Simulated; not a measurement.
C2H9AlS⁺, that is Al(SMe2)H3 with one electron fewer. Total charge 1; doublet. Geometry r2SCAN-D4/def2-SVP, that of the neutral singlet; atoms count from 1.

Cartesian coordinates in Å:
```
Al 1.161 0.644 -1.549
S 0.642 -0.339 0.656
C -0.585 -1.584 0.173
C -0.438 0.950 1.337
H -1.311 -1.147 -0.529
H -1.087 -1.976 1.070
H -0.035 -2.394 -0.324
H -1.171 1.268 0.580
H -0.939 0.574 2.240
H 0.209 1.798 1.600
H 1.889 -0.615 -2.221
H 2.032 1.898 -1.066
H -0.368 0.923 -1.967
```

Q: Estimate the Mulliken populations from the PBE0/def2-TZVP orbitals of the program.

A: 
```csv
atom,charge (e),spin (α − β)
Al1,0.27,0.13
S2,0.21,0.29
C3,-0.38,-0.01
C4,-0.38,0.00
H5,0.20,0.02
H6,0.21,0.01
H7,0.20,0.00
H8,0.20,0.02
H9,0.20,0.00
H10,0.21,0.00
H11,0.04,0.23
H12,0.00,0.12
H13,0.02,0.21
```
Mulliken values depend strongly on the basis.

Q: Where does the spin sit?

A: Summed by element: Al 0.13, S 0.29, C -0.01, H 0.59, of 1 unpaired in all. Largest on single atoms: S2 0.29, H11 0.23, H13 0.21.

Q: And the Mayer bond orders between heavy atoms (over 0.3)?

A: Al1–S2 0.65 (2.47 Å); S2–C3 0.99 (1.81 Å); S2–C4 0.99 (1.81 Å).
